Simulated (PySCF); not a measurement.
C₆H₁₃O₃, SMILES [CH2]OCCOCCOC, doublet (GFN2-xTB optimised geometry):

```
22

C     -1.564     3.619     0.000
O     -2.223     2.597     0.615
C     -1.530     1.381     0.705
C     -1.457     0.676    -0.666
O     -0.603    -0.436    -0.678
C     -1.133    -1.597    -0.076
C     -0.088    -2.704    -0.157
O      0.778    -2.595     0.946
C      1.850    -3.499     0.894
H     -2.115     4.538     0.000
H     -0.487     3.619     0.000
H     -0.505     1.536     1.070
H     -2.083     0.775     1.427
H     -2.472     0.398    -0.988
H     -1.039     1.382    -1.390
H     -2.049    -1.903    -0.604
H     -1.370    -1.426     0.981
H      0.471    -2.595    -1.098
H     -0.582    -3.688    -0.152
H      2.472    -3.330     0.006
H      2.443    -3.331     1.790
H      1.494    -4.538     0.880
```

Method: unrestricted B3LYP/def2-SVP (PySCF).

Q: What are the frontier orbital energies (α orbitals alone; a β orbital can be the lowest empty one) and the dipole moment?

A: HOMO-2 -7.28 eV, HOMO-1 -6.96 eV, HOMO -4.73 eV, LUMO 1.58 eV, LUMO+1 1.70 eV; dipole moment 1.65 D.

On the same geometry unrestricted PBE/def2-SVP run with PySCF gives HOMO-2 -5.92 eV, HOMO-1 -5.58 eV, HOMO -3.51 eV, LUMO 1.00 eV, LUMO+1 1.12 eV; dipole moment 1.63 D.

Meta-Löwdin charges at B3LYP/def2-SVP: C1 -0.12, O2 -0.31, C3 0.03, C4 0.03, O5 -0.40, C6 0.04, C7 0.05, O8 -0.40, C9 -0.07, H10 0.11, H11 0.09, H12 0.08, H13 0.10, H14 0.07, H15 0.10, H16 0.08, H17 0.09, H18 0.08, H19 0.07, H20 0.08, H21 0.11, H22 0.08.
